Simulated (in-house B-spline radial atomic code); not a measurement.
OLYP excitations of the dubnium ion Db⁵⁺

Method: OLYP. Computed with a B-spline radial code for spherical atoms: linear response of the closed shell [Rn] 5f14 with the functional's adiabatic kernel; scalar-relativistic (spin-free one-electron X2C), finite nucleus, no spin-orbit coupling, no double excitations, S, P, D and F terms only; shells from n = 4 respond. Only terms of natural parity with L up to 3 were computed.

Spin-orbit coupling is strong here, so these LS terms don't match observed levels.

Command:
```bash
python run_td.py task.json out
```
Settings (radii: box in bohr, nucleus in fm):
```
Z                        105
electrons                100
configuration            [Rn] 5f14
hamiltonian              x2c
method                   optx,lyp
box_radius               16.35
rms_radius               5.95995
intervals                69
```

Time taken, with all properties: 3.7 s on 1 thread of AMD EPYC 9R45 96-Core Processor (Zen 5) (shared host).

The lowest states, in the order of their Tamm-Dancoff energies; the method's threshold (minus the highest occupied level) is 76.98 eV. Labels give the largest channel, * marks a mixed state, and oscillator strengths are full-response dipole values. Semilocal kernels can invert the small singlet-triplet splittings of Rydberg terms. Energies in eV:

| state | full response | Tamm-Dancoff | oscillator strength |
| --- | --- | --- | --- |
| 5f → 6d 3P | 26.545 | 26.607 | - |
| 5f → 6d 3F | ? | ? | - |
| 5f → 6d 1F | 27.697 | 27.710 | - |
| 5f → 7s 3F | 28.718 | 28.725 | - |
| 5f → 7s 1F | 28.925 | 28.930 | - |
| 5f → 6d 1P | ? | ? | ? |
| 6p → 6d 3P | 38.52 | 38.62 | - |
| 6p → 6d 3F | 38.96 | 39.03 | - |
| 5f → 7p 3D | 39.79 | 39.80 | - |
| 5f → 7p 1D | 40.16 | 40.17 | - |

Q: Where does 5f → 6d 1P lie?

A: At 29.167 eV in full response, 29.420 eV in Tamm-Dancoff, oscillator strength 0.313.

Q: Where does 5f → 6d 3F lie?

A: At 26.994 eV in full response, 27.021 eV in Tamm-Dancoff.

Q: How large is the singlet-triplet splitting of 5f → 6d (F terms) in Tamm-Dancoff?

A: 0.688 eV, from the unrounded values.

Q: What polarisabilities and dispersion coefficient does the method give?

A: Dipole 3.548 bohr³, quadrupole 5.079 bohr⁵, C6 21.06 hartree·bohr⁶ for two such species.
